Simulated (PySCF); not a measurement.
**Telling isomers of C7H9NOSi apart by NMR**

Computed data (PySCF): shielding tensors at PBE0/pcSseg-1 (GIAO), geometry: GFN2-xTB. No solvent, equivalent nuclei averaged, one conformer, no relativistic terms.

Referencing at the same level of theory: TMS for $^{1}$H, $^{13}$C. Where no couplings were computed, multiplicities follow the n + 1 count of equivalent neighbours, and m marks all less simple cases (inequivalent or close neighbours, rings, F or P nearby). Acid and N–H amide carbonyl carbons lie up to 10 ppm further downfield in solution (hydrogen bonding). Shifts are as computed. Against solution values, carbons near 30 ppm lie about +3 ppm off and those near 130 ppm about +5 ppm. Of 1211 compounds with measured shifts, 218 miss one by over three times the rms of a fit or turn the order of signals round; such compounds aren't used in these exercises. Groups on amide-type nitrogens are kept apart (slow C–N rotation). OH and NH positions are gas-phase values without hydrogen bonding to other molecules.

(1) Tabulate the signals of `C/C(C=O)=C/C=C/[SiH2]C#N`, `C=C[Si@H]1C=CC(NC=O)=C1`, `C=C1C=C(C(=O)[SiH2]N)C1=C`, `C[C@H]1[SiH2]C=C1C#CC(N)=O`, `C#C[C@@H]1[SiH2]CCO[C@@H]1C#N`, `O=CN[C@]12C=C[C@@]1([SiH3])C=C2` and their relative energies.

(2) What is the quickest way to tell C/C(C=O)=C/C=C/[SiH2]C#N from C=C[Si@H]1C=CC(NC=O)=C1?

(3) What is the quickest way to tell C=C[Si@H]1C=CC(NC=O)=C1 from O=CN[C@]12C=C[C@@]1([SiH3])C=C2?

(4) What is the quickest way to tell C/C(C=O)=C/C=C/[SiH2]C#N from C#C[C@@H]1[SiH2]CCO[C@@H]1C#N?

Answers

(1) 
```tsv
SMILES	carbon types	δC	δH	E rel. (kcal/mol)
C/C(C=O)=C/C=C/[SiH2]C#N	2×C 4×CH 1×CH3	199.7, 156.2, 149.6, 139.6, 137.6, 123.5, 25.4	10.07 (s, 1H), 9.00 (m, 1H), 6.61 (d, 1H), 6.28 (m, 1H), 4.80 (d, 2H), 2.28 (s, 3H)	10.1
C=C[Si@H]1C=CC(NC=O)=C1	1×C 5×CH 1×CH2	160.0, 158.7, 154.4, 146.5, 142.3, 140.7, 104.0	8.86 (d, 1H), 8.17 (d, 1H), 6.63 (m, 1H), 6.49 (br, 1H), 6.48 (m, 1H), 6.47 (m, 1H), 6.27 (m, 1H), 4.85 (m, 1H), 4.65 (d, 1H)	0.0
C=C1C=C(C(=O)[SiH2]N)C1=C	4×C 1×CH 2×CH2	231.4, 158.6, 157.2, 155.4, 149.8, 114.0, 107.3	7.52 (s, 1H), 5.83 (br s, 1H), 5.67 (m, 1H), 5.63 (m, 1H), 5.37 (br s, 1H), 5.35 (s, 2H), 0.47 (br s, 2H)	29.4
C[C@H]1[SiH2]C=C1C#CC(N)=O	4×C 2×CH 1×CH3	158.0, 155.1, 154.9, 95.4, 84.9, 36.1, 19.3	6.73 (m, 1H), 5.24 (br, 1H), 4.88 (m, 1H), 4.73 (br, 1H), 4.53 (m, 1H), 2.51 (m, 1H), 1.43 (d, 3H)	29.5
C#C[C@@H]1[SiH2]CCO[C@@H]1C#N	2×C 3×CH 2×CH2	120.4, 84.4, 80.0, 70.1, 65.5, 18.7, 11.0	5.10 (m, 1H), 4.62 (m, 1H), 4.35 (m, 1H), 4.27 (m, 1H), 4.23 (m, 1H), 2.35 (m, 1H), 1.71 (d, 1H), 1.08 (m, 1H), 0.60 (m, 1H)	40.4
O=CN[C@]12C=C[C@@]1([SiH3])C=C2	2×C 5×CH	161.8, 159.2, 145.9, 69.0, 58.9	7.85 (d, 1H), 7.26 (d, 2H), 6.66 (d, 2H), 5.26 (br, 1H), 4.33 (s, 3H)	52.0
```

Energies are electronic energies at PBE0/pcSseg-1 on these geometries, without zero-point or thermal terms, each for the one conformer computed, which needn't be the lowest.

(2) Both give the same number of carbon signals, but DEPT or the intensities differ. The first has an allylic methyl carbon (CH3) at 25.4 ppm, the second a terminal =CH2 carbon at 146.5 ppm. Their most deshielded carbons lie at 199.7 and 160.0 ppm. In the proton spectra the most deshielded non-exchanging signals are 10.07 (s, 1H) and 8.86 (d, 1H).

(3) Count the carbon signals: 7 against 5. The first has an alkene carbon bearing nitrogen (C) at 160.0 ppm, the second an allylic fully substituted sp3 carbon bonded to N (C) at 69.0 ppm. Their most deshielded carbons lie at 160.0 and 161.8 ppm. In the proton spectra the most deshielded non-exchanging signals are 8.86 (d, 1H) and 7.85 (d, 1H).

(4) Both give the same number of carbon signals, but DEPT or the intensities differ. The first has an aldehyde carbonyl carbon (CH) at 199.7 ppm, the second an sp3 CH bonded to O, α to a nitrile at 70.1 ppm. Their most deshielded carbons lie at 199.7 and 120.4 ppm. In the proton spectra the most deshielded non-exchanging signals are 10.07 (s, 1H) and 5.10 (m, 1H).

Cost: 6 timed runs behind this (PBE0/pcSseg-1 NMR shielding; inputs of 19 atoms) needed 54 to 90 s of wall time each (median 68 s), on one thread of Arm Neoverse N1 or Arm Neoverse V1. The hosts were shared with other jobs, which can slow a run.
